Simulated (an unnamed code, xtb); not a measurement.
One start, two levels: C2H7OSi (intended: SMILES C[Si](C)O), every atom displaced at random, sigma 0.20 A.

```xyz
11

C      0.1900     0.9597    -0.8174
Si    -0.2276     0.4821     0.4147
C      0.3346    -1.1262     0.8646
O     -1.7646     0.5029     0.2772
H      0.2504     2.1529    -1.2035
H      1.5797     1.0807    -1.0445
H      0.0511     1.0511    -2.0274
H      0.3119    -2.1420    -0.0017
H      0.3687    -1.5144     2.0804
H      1.4287    -1.0285     1.0164
H     -2.5229    -0.4183     0.4414
```
Charge 0, spin multiplicity 2.

With GFN2-xTB in xtb the first stationary point (minimum) lies 14.42 eV below the start; the intended bonds are there; point group C1.

Task: What does PBE0/def2-TZVP, unrestricted (unnamed code) give from the same start?

Result: The same connectivity: the first stationary point (minimum) lies 10.34 eV below the start; the intended bonds are there; point group C1.
Bonds (Å): C1–Si2 1.868, C1–H5 1.091, C1–H6 1.092, C1–H7 1.095, Si2–C3 1.879, Si2–O4 1.662, C3–H8 1.096, C3–H9 1.092, C3–H10 1.093, O4–H11 0.958; angles (°): Si2–C1–H5 111.0, Si2–C1–H6 110.9, Si2–C1–H7 110.0, H5–C1–H6 108.3, H5–C1–H7 108.2, H6–C1–H7 108.4, C1–Si2–C3 111.5, C1–Si2–O4 105.0, C3–Si2–O4 110.9, Si2–C3–H8 110.2, Si2–C3–H9 111.8, Si2–C3–H10 110.4, H8–C3–H9 108.3, H8–C3–H10 108.4 (the first ones only). GFN2-xTB: This xTB method has no spin polarisation; the multiplicity only sets the occupations.
PBE0: <S²> = 0.75. Bonds are judged by distance (1.2 times the sum of covalent radii, 1.32 for bridging hydrogen, 1.5 where pieces are held stiffly; atoms across a flat four-ring of two O, N, S or halogen bridges, and doubly bridged s-block atoms, are not joined).
